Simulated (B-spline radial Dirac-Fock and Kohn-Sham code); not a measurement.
## Form factor and incoherent scattering function of Cf⁴⁸⁺

System: californium as Cf⁴⁸⁺, configuration 1s2 2s2 2p6 3s2 3p6 3d10 4s2 4p6 4d10 4f4.

Calculated with a radial B-spline solver, using configuration-average Dirac-Fock orbitals. f₀ is the Fourier transform of the spherical electron density, S the Waller-Hartree incoherent function, and s = sin θ/λ. The electron scattering factor follows from the Mott-Bethe formula f_e = 0.023934 Å⁻¹·(Z − f₀)/s².

```tsv
s (Å⁻¹)	f₀	S	f_e (Å)
0	50.000	0.000	–
0.09	49.851	0.114	142.271
0.1	49.816	0.141	115.323
0.12	49.736	0.202	80.219
0.14	49.641	0.274	59.053
0.16	49.531	0.358	45.314
0.19	49.341	0.502	32.260
0.22	49.120	0.670	24.172
0.25	48.868	0.860	18.815
0.3	48.382	1.225	13.195
0.34	47.936	1.557	10.365
0.4	47.177	2.117	7.602
0.47	46.167	2.855	5.616
0.55	44.864	3.790	4.204
0.64	43.241	4.933	3.200
0.75	41.083	6.417	2.422
0.88	38.372	8.233	1.843
1.02	35.381	10.190	1.441
1.2	31.613	12.626	1.103
1.4	27.757	15.163	0.858
1.63	23.962	17.847	0.667
1.91	20.369	20.816	0.509
2.23	17.486	23.863	0.388
```

f₀ starts at the number of electrons, 50, and has fallen to half at s ≈ 1.57 Å⁻¹. The sum of ⟨r²⟩ over the electrons is 2.501 bohr². For an ion f_e diverges as s goes to zero, because of the net charge.
